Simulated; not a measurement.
These are the eigenvalues of the occupied orbitals of an atom or ion with whole-number occupations (Ry). All-electron calculation, Dirac Kohn-Sham, PBE, spin-unpolarised, spherical densities, finite nucleus; Fermi nuclear charge, rms radius of each element as measured or else 0.836 A^(1/3) + 0.57 fm. Program: a radial shooting solver on a logarithmic mesh with Libxc functionals.

| orbital | eigenvalue |
|---|---|
| 1s1/2 | -12200.25 |
| 2s1/2 | -2465.443 |
| 2p1/2 | -2397.053 |
| 2p3/2 | -1811.174 |
| 3s1/2 | -696.6024 |
| 3p1/2 | -663.9201 |
| 3p3/2 | -523.8791 |
| 3d3/2 | -472.7127 |
| 3d5/2 | -447.1781 |
| 4s1/2 | -236.7075 |
| 4p1/2 | -221.0863 |
| 4p3/2 | -181.6438 |
| 4d3/2 | -157.2053 |
| 4d5/2 | -150.4302 |
| 4f5/2 | -118.4495 |
| 4f7/2 | -116.4770 |
| 5s1/2 | -100.9924 |
| 5p1/2 | -94.05625 |
| 5p3/2 | -81.97172 |
| 5d3/2 | -71.43123 |
| 5d5/2 | -69.42156 |

Which element is it, and in what charge state? The configuration may be excited.

Answer. Z = 106, seaborgium, charge +30: Sg30+ in [Kr] 4d10 4f14 5s2 5p(1/2: 1, 3/2: 4) 5d(3/2: 4, 5/2: 5). The list shows which subshells hold electrons but not how many an open one holds; the 1s level, -6100.1 hartree, gives Z - s = 110.5 by -(Z - s)^2/2, which with screening and relativity narrows Z to a few neighbours, and the depths of the outer levels then fix element, charge and occupations together.

The run behind this took 0.3 s (wall time) on one thread (processor not recorded).
